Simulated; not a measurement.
`FC1=C(Cl)B1` at its PBE0-D4/def2-TZVP geometry, where that method's forces vanish. Charge 0, multiplicity 1.

```xyz
6

F     1.9683    0.6479   -0.1790
C     0.7807    0.1297   -0.0192
C    -0.5080    0.4352   -0.1987
Cl   -1.5393    1.6519   -0.7375
B    -0.1886   -0.9042    0.3594
H    -0.5131   -1.9605    0.7749
```

Q: What forces (eV/Å) does r2SCAN-D4/def2-TZVPP give on these atoms in the Gaussian-basis code of the program? (An estimate is asked.)

A: Computed: 
```
F1   0.381  0.151 -0.045
C2  -0.134 -0.137  0.050
C3  -0.059 -0.042  0.014
Cl4 -0.154  0.166 -0.074
B5  -0.044 -0.175  0.069
H6   0.010  0.037 -0.015
```

Wall time of a run on this molecule: PBE0-D4/def2-TZVP vibrational analysis, 90 s. It ran on 2 threads of Arm Neoverse V1. Shared host; development build.
